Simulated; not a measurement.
Reactions of BBrCl$_{2}$, SMILES `ClB(Cl)Br`.

Isolated molecules relaxed with PBE0-D4/def2-TZVP; ΔE leaves out vibrations. CCSD(T)/CBS adds triple-zeta CCSD(T) − MP2 to the extrapolated MP2 energy (def2 sets, frozen cores). This one scheme is used for every species. For Br outer-core shells are correlated without core-valence functions, which leaves a few kJ/mol of doubt a bond. Scalar relativity is left out up to krypton. Each species was taken in one conformer, which may not be the lowest.

| reaction | CCSD(T)/CBS(def2) (eV) |
| --- | --- |
| `ClB(Cl)Br` + `F[SiH](F)[Si](F)(F)F` → `F[Si](F)(F)B(Cl)Cl` + `F[SiH](F)Br` | ? |
| `ClB(Cl)Br` + `N=C=O` → `O=C=NB(Cl)Cl` + HBr | -0.29 |
| `ClB(Cl)Br` + H₂S → `SB(Cl)Br` + HCl | 0.03 |
| `ClB(Cl)Br` + NH₃ → `NB(Cl)Br` + HCl | ? |
| `ClB(Cl)Br` + NH₃ → `NB(Cl)Cl` + HBr | -0.58 |
| `ClB(Cl)Br` + `C=C` → `C=CB(Cl)Cl` + HBr | 0.39 |
| `ClB(Cl)Br` + HBr → `ClB(Br)Br` + HCl | 0.07 |

**Question.** Fill in the missing values. (Best estimate.)

**Answer.** The calculation gave: `ClB(Cl)Br` + `F[SiH](F)[Si](F)(F)F` → `F[Si](F)(F)B(Cl)Cl` + `F[SiH](F)Br`: -0.42 eV; `ClB(Cl)Br` + NH₃ → `NB(Cl)Br` + HCl: -0.52 eV.

Largest T1 diagnostic: 0.018, for `N=C=O`.

Wall-clock times of runs on species here (2 to 8 atoms): PBE0-D4/def2-TZVP relaxation (16 runs), 0.6 to 45 s each; PBE0-D4/def2-TZVP vibrational analysis (16 runs), 1.5 s to 3.4 min each. They ran on 2 to 4 threads of various AMD EPYC and Arm Neoverse processors (where recorded). Some hosts were shared, so the times are rough. The program was a development build.
